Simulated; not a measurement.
Results of a calculation; reference values are marked as such.
Electron density at the nucleus (e/bohr^3) across the periodic table, ions of charge +2 in their NIST ground configurations, period by period with the f blocks last; some elements are not shown. Level of theory: scalar-relativistic Kohn-Sham, r2SCAN, spin-polarised, spherical densities, finite nucleus; open shells are filled with parallel spins first (spin-orbit coupling, left out, can overturn this in heavy ions); meta-GGA in the generalised Kohn-Sham scheme; Fermi nuclear charge, rms radius of each element as measured or else 0.836 A^(1/3) + 0.57 fm (a radial shooting solver on a logarithmic mesh with Libxc functionals).

Be 34.9  B 72.6  C 132  N 214  O 325  F 469  Ne 653
Mg 1.16e+03  Al 1.5e+03  Si 1.91e+03  P 2.39e+03  S 2.96e+03  Cl 3.6e+03  Ar 4.35e+03
K 5.21e+03  Ca 6.18e+03  Sc 7.28e+03  Ti 8.53e+03  V 9.93e+03  Cr 1.15e+04  Mn 1.32e+04  Fe 1.52e+04  Co 1.73e+04  Ni 1.98e+04  Cu 2.24e+04  Zn 2.53e+04  Ga 2.85e+04  Ge 3.21e+04  As 3.6e+04  Se 4.03e+04  Br 4.5e+04  Kr 5.01e+04
Rb 5.58e+04  Sr 6.19e+04  Zr 7.6e+04  Nb 8.4e+04  Mo 9.26e+04  Tc 1.02e+05  Ru 1.12e+05  Rh 1.24e+05  Pd 1.36e+05  Ag 1.49e+05  Cd 1.64e+05  In 1.79e+05  Sn 1.96e+05  Sb 2.15e+05  Te 2.35e+05  I 2.57e+05  Xe 2.81e+05
Cs 3.06e+05  Ba 3.34e+05  Lu 1.18e+06  Hf 1.28e+06  Ta 1.39e+06  W 1.52e+06  Re 1.65e+06  Os 1.79e+06  Ir 1.95e+06  Pt 2.12e+06  Au 2.3e+06  Hg 2.5e+06  Tl 2.72e+06  Pb 2.95e+06  Bi 3.21e+06  Po 3.49e+06  At 3.81e+06  Rn 4.09e+06
Fr 4.46e+06  Ra 4.85e+06  Lr 1.78e+07  Rf 1.95e+07  Db 2.14e+07  Sg 2.34e+07  Bh 2.57e+07  Hs 2.82e+07
La 3.65e+05  Ce 3.97e+05  Pr 4.33e+05  Nd 4.72e+05  Pm 5.14e+05  Sm 5.57e+05  Eu 6.05e+05  Gd 6.58e+05  Tb 7.2e+05  Dy 7.77e+05  Ho 8.47e+05  Er 9.19e+05  Tm 1e+06  Yb 1.08e+06
Ac 5.31e+06  Th 5.73e+06  Pa 6.3e+06  U 6.76e+06  Np 7.46e+06  Pu 8.02e+06  Am 8.75e+06  Cm 9.65e+06  Bk 1.05e+07  Cf 1.15e+07  Es 1.26e+07  Fm 1.37e+07  Md 1.5e+07  No 1.64e+07

Run times: 103 timed runs behind this needed 0.11 to 5.8 s of wall time each (median 0.29 s), on one thread (processor not recorded).
